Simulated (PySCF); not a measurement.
Several compounds and their computed core spectra got separated.

Method used: PySCF, delta-SCF UKS SCAN, pcX-2 on the ionised atom, pcseg-1 elsewhere, spin-free X2C. Geometries: PBE0-D3(BJ)/def2-SVP; isolated species, one conformer each.

Line lists (1s up to Mg, 2p3/2 beyond, nothing for Al or Se; areas count atoms within a level, one atom standing for each set equivalent by bonding):
1. O 1s: 538.75 eV; Si 2p3/2: 107.83 eV
2. C 1s: 290.40 (area 1), 292.38 (area 1) eV; F 1s: 692.24 eV; Si 2p3/2: 106.91 eV
3. B 1s: 188.89 eV; C 1s: 285.03 (area 1), 285.88 (area 1) eV; N 1s: 398.90 eV
4. C 1s: 289.92 (area 1), 290.31 (area 1), 290.43 (area 1), 290.49 (area 1), 290.73 (area 1), 291.22 (area 1) eV
5. C 1s: 284.59 (area 1), 286.26 (area 1) eV

Structures:
A. `C#Cc1ccc[se]1`
B. `F[C@@H]1C[SiH2]1`
C. `C[CH2][AlH3-]`
D. `N#C[BH2-]C`
E. `O[SiH2][SeH]`

Question: Match each list to its structure.

Answer: 
- 1 = E: no other candidate has this set of levels. O 1s: 538.75 silanol oxygen; Si 2p3/2: 107.83 oxygen-bound silicon.
- 2 = B: no other candidate has this set of levels. C 1s: 290.40 sp3 carbon bound to silicon, 292.38 sp3 C–F carbon; F 1s: 692.24 alkyl fluorine; Si 2p3/2: 106.91 SiH2 silicon.
- 3 = D: no other candidate has this set of levels. B 1s: 188.89 four-coordinate boron; C 1s: 285.03 sp3 carbon bound to boron, 285.88 cyano carbon; N 1s: 398.90 cyano nitrogen.
- 4 = A: no other candidate has these counts of sites. C 1s: 289.92 terminal alkyne carbon, 290.31 aromatic CH carbon, 290.43 aromatic CH carbon, 290.49 aromatic CH carbon, 290.73 alkyne carbon, 291.22 substituted aromatic carbon.
- 5 = C: no other candidate has these counts of sites. C 1s: 284.59 chain CH2 carbon, 286.26 methyl carbon.

2p3/2 and 2p1/2 are the ΔSCF energy of one spin-free 2p hole plus the eigenvalues of a spin–orbit and ligand-field matrix of the shell. 2 of these hole states are spin-contaminated (⟨S²⟩ up to 0.92, against 0.75; counted from 0.85) and less certain.

Time and hardware: 5 timed runs behind this (inputs of 7 to 11 atoms) took 10 to 32 s of wall time each (median 16 s), on one thread (processor not recorded).
